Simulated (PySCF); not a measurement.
Spectrum to structure. Method: PySCF, TDDFT CAM-B3LYP/def2-SVPD, vertical, gas phase, core orbitals frozen in the response. Geometries: GFN2-xTB, one conformer each.

```tsv
state	λ (nm)	f
S1	296.9	0.0000
S2	277.0	0.0094
S3	270.7	0.419
S4	214.3	0.0004
S5	206.7	0.215
S6	190.0	0.0000
S7	188.9	0.0000
S8	180.7	0.0015
```

Problem. Which structure fits?
A. `N#C[C@H]1CC(=O)[SiH2]C1=O`
B. `N#CC1=CC=[N+]([O-])C=C1`
C. `O=C[C@H]1CC(=O)[SiH2]C1=O`

Solution. B. Its S1, at 4.18 eV, is the highest among the candidates; the nearest of the others has S1 at 3.15 eV. S1 is HOMO-1→LUMO (95%). Löwdin shares by element: HOMO oxygen 41%, carbon 21% or more, nitrogen 12% or more (atoms not listed hold the other 27%); LUMO carbon 24% or more, nitrogen 19% or more, oxygen 16% (atoms not listed hold the other 41%). At the same level the other candidates give, for their lowest levels:
- `N#C[C@H]1CC(=O)[SiH2]C1=O`: 422 nm (f 0.001); 361 nm (f 0.000); 241 nm (f 0.001); 220 nm (f 0.001); 202 nm (f 0.047); T1 2.41 eV; HOMO -8.67, LUMO -1.63 eV
- `O=C[C@H]1CC(=O)[SiH2]C1=O`: 394 nm (f 0.002); 354 nm (f 0.000); 299 nm (f 0.002); 264 nm (f 0.013); 238 nm (f 0.003); T1 2.60 eV; HOMO -8.28, LUMO -1.22 eV
Triplets come from the Tamm–Dancoff approximation.

Cost: 3 timed runs behind this (TDDFT CAM-B3LYP/def2-SVPD; inputs of 13 to 15 atoms) needed 30 s to 3.6 min of wall time each, on one thread of Intel Xeon 6975P-C or Intel Xeon at 2.5 GHz. The hosts were shared, so the times are rough.
